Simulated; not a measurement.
Calculated with an electronic-structure code (gas phase, PBE0-D4/def2-TZVP geometries, no zero-point term in ΔE). CCSD(T)/CBS is the MP2 limit (def2-TZVPP, def2-QZVPP) plus CCSD(T) − MP2 in def2-TZVPP, frozen cores. This one scheme is used for every species. Functionals use def2-TZVPP. HSE06 is defined as in plane-wave codes. Each species was taken in one conformer, which may not be the lowest.

`FCOB[SiH3]` + `N[SiH3]` → `FCN[SiH3]` + `OB[SiH3]`  (substitution at a C–O bond)

`FCOB[SiH3]`:

Z-matrix (Å, degrees):
```
C
O 1 1.391
F 1 1.366 2 109.6
H 1 1.091 2 107.9 3 -117.7
H 1 1.094 2 111.3 3 119.1
B 2 1.356 1 121.8 3 -70.4
Si 6 2.034 2 126.5 1 -1.4
H 6 1.200 2 114.0 1 177.7
H 7 1.490 6 108.0 2 107.5
H 7 1.490 6 115.5 2 -13.7
H 7 1.489 6 109.1 2 -135.7
```

`N[SiH3]`:

Z-matrix (Å, degrees):
```
Si
N 1 1.720
H 1 1.486 2 107.9
H 1 1.494 2 116.0 3 -120.3
H 1 1.486 2 107.9 3 119.4
H 2 1.007 1 119.6 3 -168.6
H 2 1.007 1 119.6 3 49.2
```

`FCN[SiH3]`:

Z-matrix (Å, degrees):
```
C
N 1 1.404
F 1 1.402 2 112.9
H 1 1.093 2 110.2 3 118.4
H 1 1.093 2 111.3 3 -118.9
Si 2 1.733 1 123.3 3 -76.7
H 2 1.009 1 113.7 3 77.8
H 6 1.488 2 115.0 1 78.5
H 6 1.485 2 107.5 1 -161.0
H 6 1.485 2 106.5 1 -41.8
```

`OB[SiH3]`:

Z-matrix (Å, degrees):
```
Si
B 1 2.027
H 1 1.492 2 109.6
H 1 1.488 2 113.7 3 -121.5
H 1 1.492 2 109.6 3 117.0
O 2 1.350 1 119.4 3 121.3
H 2 1.206 1 121.4 3 -58.6
H 6 0.962 2 113.7 1 -180.0
```

```
             level  ΔE (kcal/mol)
       LDA (SPW92)           -6.3
         r2SCAN-D4           -5.3
        r2SCANh-D4           -5.3
           ωB97X-V           -5.4
              PBE0           -6.3
             HSE06           -6.3
SCS-MP2/def2-TZVPP           -5.8
    MP2/def2-QZVPP           -6.3
```

Problem. What does CCSD(T)/CBS give? (Best estimate.)

Solution. The calculation gave: -5.6 kcal/mol. The listed levels differ from it by -0.7, 0.3, 0.3, 0.2, -0.7, -0.7, -0.2, -0.7 kcal/mol.

Problem. What do rigid-rotor, harmonic-oscillator terms from PBE0-D4/def2-TZVP frequencies (298.15 K, 1 bar) make of the CCSD(T)/CBS value? (Estimate.)

Solution. Computed: ΔZPE = +0.6 kcal/mol, ΔH = -5.2 kcal/mol, ΔS = -4 J/(mol·K), ΔG = -4.9 kcal/mol. Modes under 50 cm⁻¹ make the entropy rough.

Largest T1 diagnostic among the species: 0.014.

At CCSD(T), def2-SVP lies −1.0 kcal/mol from the extrapolated value and def2-TZVPP +0.2 kcal/mol. In def2-TZVPP, CCSD(T) changes the Hartree–Fock value by −1.1 kcal/mol (the triples alone add −0.0 kcal/mol) and MP2 changes it by −1.9 kcal/mol.

CCSD(T)/CBS has its own doubt, a few kJ/mol and more with outer-core shells, so smaller differences from it don't rank the levels.

Wall-clock times of runs on species here (7 to 11 atoms): PBE0-D4/def2-TZVPP single point (4 runs), 0.6 to 3.3 s each on 2 to 4 threads; r2SCANh-D4/def2-TZVPP single point (4 runs), 1.2 to 6 s each on 2 to 4 threads; wB97X-V/def2-TZVPP single point (4 runs), 1.8 to 10 s each on 2 to 4 threads; MP2/def2-QZVPP single point (3 runs), 11 to 24 s each on 2 to 4 threads; CCSD(T)/def2-QZVPP single point, 49 s on 4 threads; PBE0-D4/def2-TZVP vibrational analysis (4 runs), 15 s to 2.7 min each on 2 to 4 threads. They ran on various AMD EPYC and Arm Neoverse processors. The hosts were shared, and the program was a development build.
